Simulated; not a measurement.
System: C3H10O2Si, charge 0, multiplicity 1. SMILES: CO[SiH2]CCO

Atoms: C1, O2, Si3, C4, C5, O6, H7, H8, H9, H10, H11, H12, H13, H14, H15, H16. Bonds: C1-O2, C1-H7, C1-H8, C1-H9, O2-Si3, Si3-C4, Si3-H10, Si3-H11, C4-C5, C4-H12, C4-H13, C5-O6, C5-H14, C5-H15, O6-H16.

Optimised bond lengths (Å) and angles (degrees) at several levels: HF/def2-TZVP with the program; SVWN5/def2-TZVP with the program; PBE/def2-TZVP with the program; r2SCAN/def2-TZVP with the program; B3LYP-D3(BJ)/def2-TZVP with the program; PBE0/def2-TZVP with the program; wB97X-V/def2-TZVP with the program.

```csv
coordinate,HF/def2-TZVP,SVWN5/def2-TZVP,PBE/def2-TZVP,r2SCAN/def2-TZVP,B3LYP-D3(BJ)/def2-TZVP,PBE0/def2-TZVP,wB97X-V/def2-TZVP
C1-O2,1.396,1.401,1.424,1.419,1.417,1.407,1.416
C1-H7,1.086,1.108,1.104,1.097,1.095,1.096,1.097
C1-H9,1.081,1.102,1.099,1.091,1.090,1.091,1.092
O2-Si3,1.623,1.643,1.663,1.647,1.647,1.645,1.647
Si3-C4,1.872,1.850,1.877,1.865,1.869,1.865,1.867
Si3-H10,1.483,1.505,1.504,1.493,1.489,1.494,1.492
C4-C5,1.517,1.499,1.519,1.514,1.516,1.511,1.518
C4-H12,1.087,1.105,1.102,1.096,1.094,1.095,1.096
O2-C1-H7,111.3,111.7,111.6,111.3,111.3,111.6,111.3
O2-C1-H9,108.5,108.7,108.0,108.1,108.2,108.3,108.2
H7-C1-H8,108.6,108.2,108.6,108.7,108.7,108.5,108.7
H7-C1-H9,108.6,108.2,108.5,108.7,108.6,108.4,108.7
C1-O2-Si3,127.0,120.7,121.7,121.8,123.6,122.8,122.4
```
